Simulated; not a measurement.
Reaction (ligand exchange at a B–C bond): `CC(Cl)BCl` + `[CH3][Al]([CH3])[OH]` → `[CH3][Al]([CH3])[O]BCl` + `CCCl`

Program: an electronic-structure code. Geometries: PBE0-D4/def2-TZVP. ΔE: electronic, gas phase. CCSD(T)/CBS is the MP2 limit (def2-TZVPP, def2-QZVPP) plus CCSD(T) − MP2 in def2-TZVPP, frozen cores. DFT in def2-TZVPP. B3LYP here is the variant with VWN-RPA as its local correlation; programs differ in this. Each species was taken in one conformer, which may not be the lowest. Close contacts that the SMILES don't draw, and that count in the energies: B···Cl 2.43 Å in `CC(Cl)BCl`; Cl···Al 2.55 Å in `[CH3][Al]([CH3])[O]BCl`.

| level | ΔE (kcal/mol) |
| --- | --- |
| PBE-D4 | -36.9 |
| B3LYP | -37.5 |

Problem. What does CCSD(T)/CBS give? (An estimate is asked.)

Solution. The calculation gave: -38.2 kcal/mol. The listed levels differ from it by 1.3, 0.7 kcal/mol.

Largest T1 diagnostic among the species: 0.012.

In def2-TZVPP, CCSD(T) changes the Hartree–Fock value by +1.8 kcal/mol (the triples alone add +0.0 kcal/mol) and MP2 changes it by +2.0 kcal/mol. From PBE to PBE0 (25 % exact exchange), in def2-TZVPP and without D4, ΔE moves by −1.1 kcal/mol.

CCSD(T)/CBS has its own doubt, a few kJ/mol and more with outer-core shells, so smaller differences from it don't rank the levels.

Wall-clock times of runs on species here: PBE0-D4/def2-TZVP vibrational analysis (3 runs), 52 s to 4.7 min each. They ran on 2 to 4 threads of AMD EPYC 9R45 or Arm Neoverse V1 (where recorded). Some shared hosts; development build.
